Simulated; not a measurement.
Reactions of C$_{4}$H$_{7}$FSi (`CC(F)=C=C[SiH3]`).

Isolated molecules relaxed with PBE0-D4/def2-TZVP; ΔE leaves out vibrations. CCSD(T)/CBS is the MP2 limit (def2-TZVPP, def2-QZVPP) plus CCSD(T) − MP2 in def2-TZVPP, frozen cores. Functionals use def2-TZVPP. Elements past krypton have def2 core potentials. For Ge, In outer-core shells are correlated without core-valence functions, which leaves a few kJ/mol of doubt a bond. Scalar relativity is left out up to krypton. Each species was taken in one conformer, which may not be the lowest. Close contacts that the SMILES don't draw, and that count in the energies: Cl···B 2.13 Å in `BC(C)Cl`.

| reaction | r2SCAN-D4 (kcal/mol) | CCSD(T)/CBS(def2) (kcal/mol) |
| --- | --- | --- |
| `CC(F)=C=C[SiH3]` + `BC(C)Cl` → `BC([SiH3])Cl` + `CC=C=C(C)F` | 3.2 | 2.2 |
| `CC(F)=C=C[SiH3]` + `C=C[Si](C)(N)O` → `C=C[Si](N)(O)[SiH3]` + `CC=C=C(C)F` | 10.9 | 11.6 |
| `CC(F)=C=C[SiH3]` + `CC(O)Cl` → `OC([SiH3])Cl` + `CC=C=C(C)F` | 8.6 | 8.2 |
| `CC(F)=C=C[SiH3]` + `[NH2][Ge][OH]` → `[NH2][Ge][O][SiH3]` + `C=C=C(C)F` | -23.0 | -23.7 |
| `CC(F)=C=C[SiH3]` + `[OH][Al]([F])[F]` → `[F][Al]([F])[O][SiH3]` + `C=C=C(C)F` | -23.1 | -23.8 |
| `CC(F)=C=C[SiH3]` + `NC(N)O` → `NC(O)N[SiH3]` + `C=C=C(C)F` | -8.9 | -9.3 |
| `CC(F)=C=C[SiH3]` + `C[O][Al]([SH])[SH]` → `[SiH3][O][Al]([SH])[SH]` + `CC=C=C(C)F` | -40.2 | -41.4 |
| `CC(F)=C=C[SiH3]` + `OBCO` → `OCBO[SiH3]` + `C=C=C(C)F` | -14.9 | -16.3 |
| `CC(F)=C=C[SiH3]` + `NC([SiH3])S` → `NC([SiH3])S[SiH3]` + `C=C=C(C)F` | -13.5 | -12.4 |
| `CC(F)=C=C[SiH3]` + `C[O][In]([OH])[OH]` → `C[O][In]([OH])[O][SiH3]` + `C=C=C(C)F` | -21.8 | -22.9 |

Largest T1 diagnostic: 0.017, for `C[O][In]([OH])[OH]`.

Wall-clock times of runs on species here (5 to 15 atoms): PBE0-D4/def2-TZVPP single point (23 runs), 1.1 to 16 s each on 2 to 4 threads, plus one NVIDIA H100 GPU for 3 of the runs; PBE0-D4/def2-TZVP vibrational analysis (13 runs), 28 s to 4.4 min each on 2 to 4 threads. They ran on various AMD EPYC, Arm Neoverse and Intel Xeon processors (where recorded). Some hosts and some GPUs were shared, so the times are rough. The program was a development build.
